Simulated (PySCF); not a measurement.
Point-charge models of `C=Cc1cnn([SiH](C)C)n1` against its computed dipole.

Coordinates (GFN2-xTB, Å) and charges (e) from the PBE0/pcSseg-1 density (PySCF):

```json
{"atom": "C1", "x": "3.217", "y": "0.492", "z": "-2.139", "Mulliken": "-0.0944", "IAO": "-0.2970", "Hirshfeld": "-0.0918", "ESP-fitted": "-0.2260"}
{"atom": "C2", "x": "3.171", "y": "0.060", "z": "-0.885", "Mulliken": "-0.1961", "IAO": "-0.1547", "Hirshfeld": "-0.0534", "ESP-fitted": "-0.3722"}
{"atom": "C3", "x": "1.959", "y": "0.010", "z": "-0.102", "Mulliken": "+0.1140", "IAO": "+0.0495", "Hirshfeld": "+0.0148", "ESP-fitted": "+0.4664"}
{"atom": "C4", "x": "1.804", "y": "-0.399", "z": "1.243", "Mulliken": "+0.0870", "IAO": "-0.1059", "Hirshfeld": "-0.0327", "ESP-fitted": "-0.1638"}
{"atom": "N5", "x": "0.534", "y": "-0.286", "z": "1.565", "Mulliken": "-0.2177", "IAO": "-0.2308", "Hirshfeld": "-0.1270", "ESP-fitted": "-0.4345"}
{"atom": "N6", "x": "-0.065", "y": "0.168", "z": "0.475", "Mulliken": "-0.3296", "IAO": "-0.1195", "Hirshfeld": "-0.0019", "ESP-fitted": "+0.4336"}
{"atom": "Si7", "x": "-1.810", "y": "0.461", "z": "0.351", "Mulliken": "+0.9420", "IAO": "+1.0580", "Hirshfeld": "+0.4320", "ESP-fitted": "+0.7408"}
{"atom": "C8", "x": "-2.534", "y": "-0.916", "z": "-0.736", "Mulliken": "-0.6321", "IAO": "-0.7301", "Hirshfeld": "-0.2129", "ESP-fitted": "-0.6301"}
{"atom": "C9", "x": "-2.441", "y": "0.405", "z": "2.135", "Mulliken": "-0.6290", "IAO": "-0.7241", "Hirshfeld": "-0.2132", "ESP-fitted": "-0.6855"}
{"atom": "N10", "x": "0.753", "y": "0.357", "z": "-0.540", "Mulliken": "-0.2660", "IAO": "-0.2413", "Hirshfeld": "-0.1221", "ESP-fitted": "-0.5704"}
{"atom": "H11", "x": "4.136", "y": "0.520", "z": "-2.698", "Mulliken": "+0.1174", "IAO": "+0.1544", "Hirshfeld": "+0.0495", "ESP-fitted": "+0.1466"}
{"atom": "H12", "x": "2.322", "y": "0.830", "z": "-2.633", "Mulliken": "+0.1276", "IAO": "+0.1623", "Hirshfeld": "+0.0451", "ESP-fitted": "+0.1406"}
{"atom": "H13", "x": "4.061", "y": "-0.284", "z": "-0.373", "Mulliken": "+0.0921", "IAO": "+0.1516", "Hirshfeld": "+0.0505", "ESP-fitted": "+0.1764"}
{"atom": "H14", "x": "2.540", "y": "-0.747", "z": "1.938", "Mulliken": "+0.0834", "IAO": "+0.1698", "Hirshfeld": "+0.0626", "ESP-fitted": "+0.1838"}
{"atom": "H15", "x": "-1.912", "y": "1.777", "z": "-0.289", "Mulliken": "-0.0782", "IAO": "-0.1257", "Hirshfeld": "-0.0747", "ESP-fitted": "-0.1642"}
{"atom": "H16", "x": "-2.045", "y": "-0.941", "z": "-1.706", "Mulliken": "+0.1525", "IAO": "+0.1683", "Hirshfeld": "+0.0467", "ESP-fitted": "+0.1478"}
{"atom": "H17", "x": "-3.596", "y": "-0.769", "z": "-0.903", "Mulliken": "+0.1389", "IAO": "+0.1588", "Hirshfeld": "+0.0450", "ESP-fitted": "+0.1568"}
{"atom": "H18", "x": "-2.404", "y": "-1.894", "z": "-0.279", "Mulliken": "+0.1461", "IAO": "+0.1613", "Hirshfeld": "+0.0469", "ESP-fitted": "+0.1581"}
{"atom": "H19", "x": "-3.519", "y": "0.523", "z": "2.177", "Mulliken": "+0.1386", "IAO": "+0.1566", "Hirshfeld": "+0.0442", "ESP-fitted": "+0.1834"}
{"atom": "H20", "x": "-2.186", "y": "-0.542", "z": "2.604", "Mulliken": "+0.1552", "IAO": "+0.1711", "Hirshfeld": "+0.0454", "ESP-fitted": "+0.1583"}
{"atom": "H21", "x": "-1.994", "y": "1.191", "z": "2.736", "Mulliken": "+0.1485", "IAO": "+0.1673", "Hirshfeld": "+0.0466", "ESP-fitted": "+0.1541"}
```

Q: Compute μ = Σ q r for each scheme (1 e·Å = 4.803 D) and compare with the dipole of the full density.

A: The full density gives (-0.80, -0.38, 0.15) D, 0.89 D in size; dipole vectors point from the negative to the positive end.

```tsv
scheme	μx	μy	μz	size (D)	share of the full size (%)	angle to the full dipole (°)
Mulliken	-0.85	0.76	-1.18	1.64	183	81
IAO	-1.89	0.65	-0.27	2.02	226	47
Hirshfeld	-1.33	0.10	0.01	1.34	150	31
ESP-fitted	-0.79	-0.38	0.11	0.89	99	2
```

Q: Which set comes closest?

A: Length of the difference vector: ESP-fitted 0.03 D, Hirshfeld 0.74 D, IAO 1.56 D, Mulliken 1.75 D. Closest: ESP-fitted. 

Q: What is left for the Hirshfeld atoms' own dipoles?

A: The Hirshfeld atoms' densities add up to the full density, so μ = Σ q r + Σ (atomic dipoles). The atomic dipoles sum to (-0.80, -0.38, 0.15) − (-1.33, 0.10, 0.01) = (0.53, -0.48, 0.14) D, 0.74 D in size.

Q: With the origin at the mean of the coordinates, (0.000, 0.001, 0.092) Å, which are the largest single terms, by size, of the Mulliken dipole along the direction of the full one?

A: C8 -7.62, C9 -7.06, Si7 +6.60, C2 +2.84, H11 -2.46 D; all 21 atoms together +0.24 D. The single terms depend on the origin, their sum doesn't.

Q: Give the size of the full dipole in other units.

A: 0.89 D = 0.352 au = 0.186 e·Å = 2.99 × 10⁻³⁰ C·m.

Geometry: GFN2-xTB, one conformer, isolated molecule.

Conformer computed: `[CH2:1]=[CH:2][c:3]1[cH:4][n:5][n:6]([SiH:7]([CH3:8])[CH3:9])[n:10]1`: C1–C2–C3–C4 -178°, N5–N6–Si7–C8 -107°.

Time and hardware: the PBE0/pcSseg-1 NMR shielding run behind this (21 atoms in its input) needed 64 s (wall time) on one thread of Arm Neoverse V1, with a peak memory of 1 GiB. The host was shared with other jobs, which can slow a run.
